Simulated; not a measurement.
`[OH][SnH]([Cl])[Cl]` + `F[C](F)F`• → `[OH][Sn]([Cl])[Cl]`• + `FC(F)F`  (hydrogen abstraction from the Sn–H bond)

Isolated molecules relaxed with PBE0-D4/def2-TZVP; ΔE leaves out vibrations. CCSD(T)/CBS adds triple-zeta CCSD(T) − MP2 to the extrapolated MP2 energy (def2 sets, frozen cores). This one scheme is used for every species. DFT in def2-TZVPP. B3LYP here is the variant with VWN-RPA as its local correlation; programs differ in this. Open shells (•) are unrestricted, without spin–orbit coupling. Elements past krypton have def2 core potentials. For Sn outer-core shells are correlated without core-valence functions, which leaves a few kJ/mol of doubt a bond. One conformer a species, not always the lowest.

```json
{"level": "PBE0-D4", "ΔE (kJ/mol)": "-157.7"}
{"level": "B3LYP-D4", "ΔE (kJ/mol)": "-167.2"}
{"level": "RPA@PBE/def2-TZVPP", "ΔE (kJ/mol)": "-157.2"}
{"level": "MP2/def2-SVP", "ΔE (kJ/mol)": "-149.9"}
```

Q: What does CCSD(T)/CBS give? (An estimate is asked.)

A: The calculation gave: -155.6 kJ/mol. The listed levels differ from it by -2.1, -11.6, -1.6, 5.7 kJ/mol.

Largest T1 diagnostic among the species: 0.017.

At CCSD(T), def2-SVP lies +7.1 kJ/mol from the extrapolated value and def2-TZVPP +1.0 kJ/mol. From r2SCAN to r2SCAN0 (25 % exact exchange), in def2-TZVPP and without D4, ΔE moves by +6.5 kJ/mol.

CCSD(T)/CBS has its own doubt, a few kJ/mol and more with outer-core shells, so smaller differences from it don't rank the levels.

Wall times of runs on species here (4 to 6 atoms): PBE0-D4/def2-TZVPP single point (4 runs), 0.65 to 5.5 s each; PBE0-D4/def2-TZVP relaxation (4 runs), 3.8 to 54 s each. They ran on 2 to 4 threads of AMD EPYC 7R13 or Arm Neoverse V2 (where recorded). Some hosts were shared with other jobs. The program was a development build.
